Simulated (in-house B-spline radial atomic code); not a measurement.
Ionisation energies along the 49-electron series, configuration [Kr] 4d10 4f3, as differences of self-consistent energies. Dirac energy differences include first-order Breit, QED and recoil terms. NIST's values go from ground level to ground level; the uncertainty of those that are theory runs from under 0.1 % in few-electron ions to several per cent in heavy many-electron ones. Computed with a radial B-spline atomic code at the basis-set limit: Dirac-Hartree-Fock, average of the configuration, finite nuclei.

```
  ion  configuration after  ionisation energy (eV)  IE/(q+1)² (eV)  Breit and QED recoil part (eV)  tabulated value (eV)    tabulated kind  computed minus tabulated (eV)
Re26+        [Kr] 4d10 4f2                   833.0          1.1427                        0.091454                   860  tabulated theory                          -27.0
Os27+        [Kr] 4d10 4f2                   891.1          1.1365                         0.08347                   920  tabulated theory                          -28.9
Ir28+        [Kr] 4d10 4f2                   950.8          1.1306                        0.074248                   980  tabulated theory                          -29.2
Pt29+        [Kr] 4d10 4f2                  1012.3          1.1248                        0.063742                  1040  tabulated theory                          -27.7
Au30+        [Kr] 4d10 4f2                  1075.5          1.1192                        0.051924                  1100  tabulated theory                          -24.5
Hg31+        [Kr] 4d10 4f2                       ?               ?                               ?                     ?  tabulated theory                              ?
Tl32+        [Kr] 4d10 4f2                  1207.1          1.1085                        0.024212                  1230  tabulated theory                          -22.9
Pb33+        [Kr] 4d10 4f2                  1275.5          1.1034                       0.0082459                  1300  tabulated theory                          -24.5
Bi34+        [Kr] 4d10 4f2                  1345.7          1.0985                      -0.0091752                  1380  tabulated theory                          -34.3
Po35+        [Kr] 4d10 4f2                  1417.5          1.0938                       -0.028091                  1440  tabulated theory                          -22.5
At36+        [Kr] 4d10 4f2                       ?               ?                               ?                     ?  tabulated theory                              ?
Rn37+        [Kr] 4d10 4f2                  1566.4          1.0848                       -0.070534                  1590  tabulated theory                          -23.6
Fr38+        [Kr] 4d10 4f2                  1643.4          1.0805                       -0.094129                  1670  tabulated theory                          -26.6
Ra39+        [Kr] 4d10 4f2                  1722.1          1.0763                        -0.11936                  1750  tabulated theory                          -27.9
Ac40+        [Kr] 4d10 4f2                  1802.6          1.0723                        -0.14625                  1820  tabulated theory                          -17.4
Th41+        [Kr] 4d10 4f2                  1884.7          1.0684                        -0.17489                  1910  tabulated theory                          -25.3
Pa42+        [Kr] 4d10 4f2                       ?               ?                               ?                     ?  tabulated theory                              ?
 U43+        [Kr] 4d10 4f2                  2054.1           1.061                        -0.23742                  2070  tabulated theory                          -15.9
Np44+        [Kr] 4d10 4f2                  2141.4          1.0575                        -0.27134                  2140  tabulated theory                            1.4
```

Problem. Fill in the row of Hg31+.

Solution. ionisation energy (eV): 1140.5; IE/(q+1)² (eV): 1.1137; Breit and QED recoil part (eV): 0.038759; tabulated value (eV): 1160; computed minus tabulated (eV): -19.5.

Problem. Fill in the row of At36+.

Solution. ionisation energy (eV): 1491.1; IE/(q+1)² (eV): 1.0892; Breit and QED recoil part (eV): -0.048519; tabulated value (eV): 1510; computed minus tabulated (eV): -18.9.

Problem. Fill in the row of Pa42+.

Solution. ionisation energy (eV): 1968.6; IE/(q+1)² (eV): 1.0647; Breit and QED recoil part (eV): -0.20522; tabulated value (eV): 1980; computed minus tabulated (eV): -11.4.

Where a p, d or f electron is removed, the computed value is a mean over both j, so part of the spin-orbit splitting enters the gap to the tabulated one, beside averaging over terms, missing correlation and the tabulated value's own uncertainty.

Timing: 38 timed runs behind this took 0.56 to 1.6 s of wall time each (median 0.84 s), on one thread (processor not recorded).
